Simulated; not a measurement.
`[NH2][ZnH]` + HBr → `[ZnH][Br]` + NH₃  (ligand exchange at a Zn–N bond)

Program: an electronic-structure code. Geometries: PBE0-D4/def2-TZVP. ΔE: electronic, gas phase. CBS: MP2 limit from def2 TZ/QZ plus the TZ coupled-cluster correction, frozen cores. This one scheme is used for every species. Functionals use def2-TZVPP. For Br outer-core shells are correlated without core-valence functions, which leaves a few kJ/mol of doubt a bond. Scalar relativity is left out up to krypton.

(1) Is it downhill or uphill in electronic energy at CCSD(T)/CBS, and by how much? (An estimate is asked.)

(2) What do these levels give: PBE-D4, revPBE-D4, BLYP-D4, BLYP, r2SCANh, CAM-B3LYP, LC-ωPBE, MP2/def2-SVP, CCSD(T)/def2-TZVPP, CCSD/def2-QZVPP, CCSD(T)/def2-QZVPP, HF/CBS(def2)? (Estimate.)

Largest T1 diagnostic among the species: 0.016.

Answers

(1) Computed: Downhill: ΔE = -34.0 kcal/mol.

(2) Computed: PBE-D4 -31.8, revPBE-D4 -31.7, BLYP-D4 -31.1, BLYP -31.4, r2SCANh -34.4, CAM-B3LYP -32.8, LC-ωPBE -32.7, MP2/def2-SVP -35.6, CCSD(T)/def2-TZVPP -32.5, CCSD/def2-QZVPP -34.3, CCSD(T)/def2-QZVPP -33.4, HF/CBS(def2) -41.0 kcal/mol.

In def2-TZVPP, CCSD(T) changes the Hartree–Fock value by +8.7 kcal/mol (the triples alone add +0.9 kcal/mol) and MP2 by +9.3 kcal/mol. From r2SCAN to r2SCAN0 (25 % exact exchange), in def2-TZVPP and without D4, ΔE moves by −2.1 kcal/mol. Leaving LDA and LC-ωPBE aside and taking each functional with its dispersion term where it has one, the values, not all of them listed here, spread over 5.5 kcal/mol, from BHLYP-D4 to BLYP-D4. LDA lies +2.3 kcal/mol from PBE without D4.

Wall times of runs on species here (2 to 5 atoms): CCSD(T)/def2-SVP single point (2 runs), 0.45 to 0.51 s each; PBE0-D4/def2-TZVPP single point (4 runs), 0.46 to 2.1 s each; LC-wPBE/def2-TZVPP single point (4 runs), 0.55 to 4.1 s each; CCSD(T)/def2-QZVPP single point (2 runs), 6.5 to 10 s each. They ran on 2 threads of AMD EPYC 7R13 (where recorded). Some hosts were shared with other jobs. The program was a development build.
